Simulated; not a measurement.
Pu4+, configuration [Xe] 4f14 5d10 5f4 6s1 6p6 6d1 (not the ground configuration).

Calculated with a radial shooting solver on a logarithmic mesh with Libxc functionals: scalar-relativistic Kohn-Sham, LDA (Slater exchange, Perdew-Wang correlation), spin-unpolarised, spherical densities, point nucleus.

Energy parts (Ry):
| part | energy |
|---|---|
| total | -59103.1070 |
| kinetic | 70258.7019 |
| electron-nucleus | -150035.0370 |
| Hartree | 21622.4205 |
| exchange-correlation | -949.1923 |

Orbitals (lengths in bohr, moments of r in powers of bohr; <r^-3> diverges for s and p1/2; r(max) is where P^2 peaks):
\begin{tabular}{lrrrrrr}
orbital & occ. & eigenvalue (Ry) & r(max) & <r^4> & <r^-3> & <r> \\ \hline
1s & 2 & -8993.963 & 0.007802 & 1.740e-07 & - & 0.01321 \\
2s & 2 & -1698.455 & 0.04669 & 0.00002360 & - & 0.05545 \\
2p & 6 & -1400.076 & 0.04017 & 0.00002201 & 52090 & 0.05201 \\
3s & 2 & -434.4056 & 0.1324 & 0.0008321 & - & 0.1431 \\
3p & 6 & -352.0856 & 0.1358 & 0.001010 & 12740 & 0.1480 \\
3d & 10 & -283.2582 & 0.1110 & 0.0007818 & 1387 & 0.1347 \\
4s & 2 & -114.6190 & 0.2943 & 0.01664 & - & 0.3093 \\
4p & 6 & -87.76629 & 0.3159 & 0.02341 & 3391 & 0.3343 \\
4d & 10 & -61.65530 & 0.3187 & 0.02919 & 338.0 & 0.3463 \\
4f & 14 & -34.25934 & 0.2752 & 0.03238 & 76.27 & 0.3404 \\
5s & 2 & -28.39780 & 0.6074 & 0.2892 & - & 0.6379 \\
5p & 6 & -19.96019 & 0.6763 & 0.4787 & 831.6 & 0.7190 \\
5d & 10 & -11.31904 & 0.7610 & 0.9440 & 68.60 & 0.8368 \\
6s & 1 & -6.84178 & 1.270 & 6.069 & - & 1.366 \\
6p & 6 & -4.67237 & 1.500 & 12.90 & 154.1 & 1.641 \\
5f & 4 & -3.44017 & 0.9611 & 5.299 & 8.100 & 1.201 \\
6d & 1 & -2.60247 & 1.967 & 44.36 & 8.977 & 2.211 \\
7s & 0 & -2.40403 & 2.729 & 115.1 & - & 2.879 \\
7p & 0 & -1.81545 & 3.300 & 241.4 & 36.75 & 3.460 \\
\end{tabular}

The highest occupied level is 6d at -35.408 eV. Summed over all electrons, <r^2> = 49.44 bohr^2, which gives a Langevin (diamagnetic) susceptibility term of -39.2 x 10^-6 cm^3/mol. The density falls to 0.001 e/bohr^3 at r = 3.56 bohr.

Run on one thread of a shared host, so times are rough (Arm Neoverse V2): 0.2 s of CPU time, 0.2 s wall, 15 iterations on 2554 mesh points.
